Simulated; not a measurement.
Starting geometry of a relaxation: B2Br4, start arrangement: two intended bridges, planar ring.

```xyz
6

B      0.0000     0.0000    -1.5300
B      0.0000     0.0000     1.5300
Br     0.0000     0.0000    -3.5700
Br     0.0000     0.0000     3.5700
Br     1.5853     0.0000     0.0000
Br    -1.5853     0.0000     0.0000
```
Charge 0, spin multiplicity 1.

Q: Where does a relaxation with PBE0-D3(BJ)/def2-TZVP, restricted as run take it?

A: After 7 energy evaluations the energy has fallen by 115.5 kJ/mol and the network of the start is kept, and the end is planar, 6 bonds (2 B with 3 neighbours, 2 Br with 1 neighbour, 2 Br with 2 neighbours). The end point (D2h): saddle of order 4, 369i, 310i, 297i, 253i cm⁻¹. The lowest imaginary mode moves mainly B1, B2. The symmetry of the start probably held the run here.
Displaced along the imaginary mode, the structure relaxes by a further 88.0 kJ/mol and now the bonds are those of the previous point: three-dimensional, 6 bonds (2 B with 3 neighbours, 2 Br with 1 neighbour, 2 Br with 2 neighbours) (now against before: B–Br 1.90/2.08 against 1.90/2.21 Å; sorted bond angles differing by up to 9°; B–Br–B–Br torsions 17/146° against 0/180°). The end point (C2v): first-order saddle, 418i cm⁻¹. The lowest imaginary mode moves mainly B1, B2.
Followed downhill from there, the structure relaxes by a further 374.1 kJ/mol and now the atoms rearrange to a network that is three-dimensional, 7 bonds (2 B with 4 neighbours, 2 Br with 1 neighbour, 2 Br with 2 neighbours). Newly counted as bonds: B1–B2 (2.73 → 1.57 Å). The end point (C2v): first-order saddle, 313i cm⁻¹. The lowest imaginary mode moves mainly B1, B2.
Pushed off the saddle, the structure relaxes by a further 128.1 kJ/mol and now the atoms rearrange to a network that is three-dimensional, 5 bonds (2 B with 3 neighbours, 4 Br with 1 neighbour), SMILES BrB(Br)B(Br)Br. No longer counted as bonds: B1–Br5 (2.20 → 3.09 Å), B2–Br6 (2.20 → 3.09 Å). The end point (D2d): very flat minimum (lowest mode 20 cm⁻¹; its symmetry is not resolved).

Final geometry:
Bonds (Å): B1–B2 1.670, B1–Br3 1.899, B1–Br6 1.899, B2–Br4 1.899, B2–Br5 1.899; angles (°): B2–B1–Br3 119.6, B2–B1–Br6 119.7, Br3–B1–Br6 120.7, B1–B2–Br4 119.6, B1–B2–Br5 119.7, Br4–B2–Br5 120.7.

Bonds are judged by distance (1.2 times the sum of covalent radii, 1.32 for bridging hydrogen, 1.5 where pieces are held stiffly; atoms across a flat four-ring of two O, N, S or halogen bridges, and doubly bridged s-block atoms, are not joined).
